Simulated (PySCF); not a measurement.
PySCF input:

```python
from pyscf import gto, scf, dft

mol = gto.M(
    atom='''
    Si   -0.00000000   -0.00000000   -1.60880547
    Br    0.00000000    0.00000000    0.64352219
    ''',
    basis='def2-tzvpd',
    charge=0,
    spin=1,
    symmetry='C2v',
    verbose=4,
)

mf = dft.UKS(mol, xc='bp86').density_fit(auxbasis='def2-universal-jkfit')
mf.grids.level = 3
mf.conv_tol = 1e-9
mf.max_cycle = 100
mf.max_memory = 1500
mf.kernel()
if not mf.converged:
    mf = mf.newton()
    mf.kernel(mf.make_rdm1())
mf.analyze()
```

What final total energy does it print?

-2863.92759 Eh (BP86/def2-TZVPD).
